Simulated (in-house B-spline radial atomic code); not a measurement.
Whole-atom quantities along the 17-electron series, configuration [Ne] 3s2 3p5. Computed with a B-spline radial code for spherical atoms: non-relativistic Hartree-Fock, average of the configuration, point nuclei.

For ions that NIST doesn't list, the configuration is carried over from the isoelectronic series.

This level leaves out relativity, spin-orbit splitting included, which matters for heavy ions.

| ion | Z | E/Z² (Eh) | Σ<r²> (bohr²) | n(0)/Z³ (bohr⁻³) | Lamb diamagnetic shielding (ppm) | repulsion over attraction |
| --- | --- | --- | --- | --- | --- | --- |
| Ds93+ | 110 | -2.2422 | 0.15133 | 0.72373 | 9034.64 | 0.030823 |
| Rg94+ | 111 | ? | ? | ? | ? | ? |
| Cn95+ | 112 | -2.2448 | 0.14558 | 0.724 | 9204.25 | 0.030285 |
| Fl97+ | 114 | -2.2472 | 0.14015 | 0.72427 | 9373.87 | 0.029767 |
| Mc98+ | 115 | -2.2484 | 0.13754 | 0.7244 | 9458.68 | 0.029514 |
| Lv99+ | 116 | ? | ? | ? | ? | ? |
| Ts100+ | 117 | -2.2508 | 0.13255 | 0.72466 | 9628.3 | 0.029021 |
| Og101+ | 118 | -2.2519 | 0.13016 | 0.72478 | 9713.1 | 0.02878 |

Task: Fill in the row of Rg94+.

Result: E/Z² (Eh): -2.2435; Σ<r²> (bohr²): 0.14841; n(0)/Z³ (bohr⁻³): 0.72387; Lamb diamagnetic shielding (ppm): 9119.45; repulsion over attraction: 0.030552.

Task: Fill in the row of Lv99+.

Result: E/Z² (Eh): -2.2496; Σ<r²> (bohr²): 0.13501; n(0)/Z³ (bohr⁻³): 0.72453; Lamb diamagnetic shielding (ppm): 9543.49; repulsion over attraction: 0.029265.

Task: With what power of Z does the column «Σ<r²> (bohr²)» change over this range?

Result: A fit of the logarithm of its size against log Z from Z = 110 to 118 has slope -2.15. Unscreened non-relativistic hydrogenic orbitals would give -2.

Cost: 8 timed runs behind this took 0.03 to 0.09 s of wall time each (median 0.04 s), on one thread (processor not recorded).
